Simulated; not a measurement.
## Energy profile

The step: C₂H₈OSi (CO[SiH2]C) → CH₄OSi ([CH2][O][SiH2]) + CH₄; bonds formed: C2–H5; bonds broken: Si1–C2, C4–H5 (atoms numbered as in the saddle structure below).

```csv
atom,x (Å),y (Å),z (Å)
Si1,-1.3283,-0.0255,0.8691
C2,1.2772,-0.7039,0.5209
O3,-1.3158,0.1812,-0.7763
C4,-0.2094,0.5829,-1.4052
H5,0.6779,-0.1310,-0.4518
H6,-2.7213,-0.4580,1.1834
H7,-1.0645,1.2764,1.5595
H8,2.2254,-0.6197,-0.0210
H9,1.0662,-1.7552,0.6887
H10,1.3934,-0.1861,1.4692
H11,0.1282,1.6007,-1.2030
H12,-0.1291,0.2382,-2.4335
```

Electronic energies by CCSD(T) at an estimated basis limit (MP2 extrapolated from triple and quadruple zeta, plus CCSD(T) − MP2 in triple zeta), on PBE0-D4/def2-TZVP structures; C2H8OSi, closed shell; no counterpoise correction. Computed with an electronic-structure code (basis: def2-TZVPP and def2-QZVPP); correlated methods freeze the cores. Extrapolation: Hartree–Fock as exp(−7.88 √X), correlation as X^−2.97.

Question: Give the profile in eV, counted from the start structure. (An estimate is asked for; the value comes from the calculation.)

Answer: Computed:
```
                                                                                                                    point     eV
                                                                                                          start structure  0.000
                                                                                                                   saddle  4.431
                                                                                                            end structure  3.567
separated: CH4OSi (linked as [CH2][O][SiH2]; Si1, O3, C4, H6, H7, H11, H12; singlet) + CH4 (C2, H5, H8, H9, H10; singlet)  3.663
```

The T1 diagnostic stays at or below 0.039. The T1 diagnostic is large here, which may signal multireference character or strong orbital relaxation, so CCSD(T) is less sure. The restricted Hartree–Fock reference is unstable towards an unrestricted one at one or more of these structures. A large double-excitation amplitude points to some diradical character; no triplet was computed.

For scale, one of the runs: CCSD(T)/def2-TZVPP, 247 basis functions, launched by `dft run in.yaml --threads 4 --pin off --events-out ev --progress --plain --max-ram 9574MiB`. Time: 3.6 min of wall clock on 4 CPU threads of an Intel Xeon; the host was shared. Peak host memory: 5.1 GiB.
